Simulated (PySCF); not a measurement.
# Predicted spectroscopic data

Level of theory: σ from GIAO-PBE0/pcSseg-1, geometry: GFN2-xTB, in PySCF 2.14 (averaged over atoms made equivalent by symmetry, fast rotation or ring inversion, one conformer, no solvent model, no relativistic terms).

Shifts are taken against calculated references (same method and geometry level): 1H (31.72 ppm), 13C (186.93 ppm) vs TMS. Splittings of carbon signals by F and P are missing where no couplings were computed. Where no couplings were computed, multiplicities follow the n + 1 count of equivalent neighbours, and m marks all less simple cases (inequivalent or close neighbours, rings, F or P nearby). Shifts are as computed. Against solution values, carbons near 30 ppm lie about +3 ppm off and those near 130 ppm about +5 ppm. Of 1211 compounds with measured shifts, 218 miss one by over three times the rms of a fit or turn the order of signals round; such compounds aren't used in these exercises. OH and NH positions are gas-phase values without hydrogen bonding to other molecules.

Compound 1 (C$_{6}$H$_{7}$F). 1H NMR (500 MHz, computed): δ 6.76 (m, 1H), 5.99 (m, 1H), 5.88 (m, 1H), 5.70 (m, 1H), 5.56 (m, 1H), 5.27 (m, 1H), 5.01 (m, 1H). 13C{1H} NMR (computed): δ 172.9 (C), 147.2 (C), 144.4 (CH), 127.2 (CH2), 124.3 (CH2), 101.3 (CH2). Structure: SMILES C=CC(=C)C(=C)F.

Compound 2 (C$_{10}$H$_{11}$N). 1H NMR (500 MHz, computed): δ 8.81 (d, 1H), 7.86 (m, 1H), 7.64 (d, 1H), 7.21 (m, 1H), 6.47 (m, 1H), 6.16 (m, 1H), 5.52 (br s, 1H), 5.40 (m, 1H), 5.30 (br s, 1H), 3.97 (s, 2H). 13C{1H} NMR (computed): δ 167.8 (C), 155.8 (C), 154.6 (CH), 144.4 (CH), 142.2 (CH), 127.9 (CH2), 127.8 (CH), 125.8 (CH), 123.8 (CH2), 48.5 (CH2). Structure: `C1=C(CC(C=C)=C)N=CC=C1`.

Compound 3 (C$_{10}$H$_{11}$N). 1H NMR (500 MHz, computed): δ 6.58 (m, 2H), 6.47 (m, 2H), 6.22 (t, 1H), 4.58 (d, 2H), 2.58 (s, 1H), 1.92 (s, 3H). 13C{1H} NMR (computed): δ 150.4, 123.3, 123.1, 115.5, 90.5, 85.0, 52.3, 20.3. Structure: `C1=CN(C/C=C(/C#C)C)C=C1`.

Compound 4 (C$_{7}$H$_{11}$NSi). 1H NMR (500 MHz, computed): δ 9.59 (br s, 1H), 4.27 (s, 3H), 3.28 (s, 2H), 1.75 (m, 1H), 1.14 (m, 2H), 0.91 (m, 2H). 13C{1H} NMR (computed): δ 181.9, 113.2, 83.9, 40.0, 18.1, 16.3. Structure: SMILES [H]/N=C(\CC#C[SiH3])C1CC1.

Run times: 4 timed runs behind this (PBE0/pcSseg-1 NMR shielding; inputs of 14 to 22 atoms) needed 26 to 65 s of wall time each, on one thread of Arm Neoverse V1 or Arm Neoverse V2 (where recorded). Some hosts were shared, so the times are rough.
